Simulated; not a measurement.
Q: Charge is removed step by step from the 5p (averaged over the sub-levels emptied) level of Ho3+, starting from [Xe] 4f10. Level of theory: Dirac Kohn-Sham, PBE, spin-unpolarised, spherical densities, point nucleus; open shells are shared between the two j in proportion to 2j + 1 (a radial shooting solver on a logarithmic mesh with Libxc functionals). At the starting occupation the eigenvalue is -54.704 eV. Estimate the energy to remove one whole electron from this level, the eigenvalue at the end, and how far E(n) bends from a straight line.

A: Delta-SCF 61.863 eV; final eigenvalue -69.130 eV; the deviation from the straight line is -1.803 eV at 0.5 electron removed, the largest on the grid computed. Slater's transition state (half an electron removed) gives 61.836 eV. Integrating minus the eigenvalue over the occupation (Janak's theorem) gives 61.863 eV. The mean slope of the eigenvalue, de/dn, is 14.4 eV per electron.

Time and hardware: 5 timed runs behind this needed 0.18 to 0.19 s of wall time each (median 0.18 s), on one thread (processor not recorded).
